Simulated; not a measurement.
Results of a calculation; reference values are marked as such.
He, 2 electrons, occupied as [He].

Level of theory: scalar-relativistic Kohn-Sham, SCAN, spin-polarised, spherical densities, finite nucleus; meta-GGA in the generalised Kohn-Sham scheme; Gaussian nuclear charge, rms radius 1.6755 fm (a radial shooting solver on a logarithmic mesh with Libxc functionals).

Energy parts (eV):
total: -79.052
kinetic: 78.178
electron-nucleus: -183.819
Hartree: 55.564
exchange-correlation: -28.976

Orbitals (lengths in bohr, moments of r in powers of bohr; r(max) is where P^2 peaks):
orbital  occ.  eigenvalue (eV)  <1/r>  r(max)  <r^2>     <r>
1s          2         -16.5375  1.689  0.5615  1.219  0.9358

The highest occupied level is 1s at -16.537 eV. The electron density at the nucleus is 3.673 e/bohr^3 (large components only). The density falls to 0.001 e/bohr^3 at r = 2.53 bohr. For comparison, the ionisation energy in NIST's Atomic Spectra Database is 24.587 eV (measured). In exact Kohn-Sham theory the highest level is minus the ionisation energy, but local and semilocal functionals leave it too shallow, through self-interaction and a potential that decays too fast; potentials with the right tail come closer.

The calculation behind this took 2.7 s on one thread (processor not recorded).
